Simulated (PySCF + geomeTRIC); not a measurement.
A geometry relaxed with r2SCAN-D4/def2-TZVP in PySCF + geomeTRIC, charge 0, multiplicity 1:

```xyz
5

Si    -0.1409    -0.0019     0.0084
Cl     1.9110     0.0195    -0.1151
H     -0.6783    -0.6804    -1.1915
H     -0.6243     1.3950     0.0692
H     -0.5320    -0.7352     1.2323
```

Task: Write the SMILES and the bond lengths and angles.

Result: `[SiH3]Cl`
Bonds (Å): Si1–Cl2 2.056, Si1–H3 1.479, Si1–H4 1.479, Si1–H5 1.479. Angles (°): Cl2–Si1–H3 108.6, Cl2–Si1–H4 108.6, Cl2–Si1–H5 108.6, H3–Si1–H4 110.3, H3–Si1–H5 110.3, H4–Si1–H5 110.3.
